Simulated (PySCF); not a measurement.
Which determinant of SbAt⁺ lies lowest?

Unrestricted PBE0; basis Sb def2-SVP with ECP28, At def2-SVP with ECP60; scalar-relativistic core potentials; PySCF 2.14. Outer shells of the fragments: Sb+ 4d10 5s2 5p2; At 5d10 6s2 6p5.

Followed along the bond (rough minima from three points):

| 2Ms+1 | unpaired | ⟨S²⟩ at the start | R at minimum (Å) | Te (eV) |
| --- | --- | --- | --- | --- |
| 2 | π ↑ | 0.83 | 2.69 | 0.00 |
| 4 | π ↑↑↑ | 3.75 | none in the scan | ≤ 1.34 |
| 2 | π ↑↑↓ | 1.76 | none in the scan | ≤ 1.69 |

Solutions found at the starting distance of 2.890 Å, counted from the lowest of them; the search is not exhaustive and high or unbound solutions are not listed, so other states can lie among these:

```
2Ms+1   unpaired   term  E (eV)  ⟨S²⟩  ⟨Lz²⟩  μ (D)
    2        π ↑     ²Π    0.00  0.83   1.01  -4.43
    4      π ↑↑↑     ⁴Π    1.13  3.75   1.00  -1.23
    2      π ↑↑↓  mixed    1.49  1.76   3.02  -1.22
    4  σ ↑, π ↑↑    ⁴Σ⁻    2.12  3.75   0.00  -3.27
    2        σ ↑    ²Σ⁺    2.19  0.99   0.00  -4.39
    2  σ ↓, π ↑↑  mixed    2.49  1.76   0.00  -3.33
```

A term symbol is given only where ⟨S²⟩ and ⟨Lz²⟩ are close to those of a pure state; real π, δ and φ orbitals otherwise mix terms. A positive dipole points towards At; it is taken about the centre of mass and depends on that origin.

Spin–orbit coupling is left out, which matters for elements this heavy, above all for dissociation energies. Counting both spins, an empty level lies below a filled one in some of these solutions, because spin and occupation are held.

Run time: the PySCF run behind this (2 atoms in its input) needed 13 s of wall time on one thread of Arm Neoverse V1. The host was shared with other jobs.
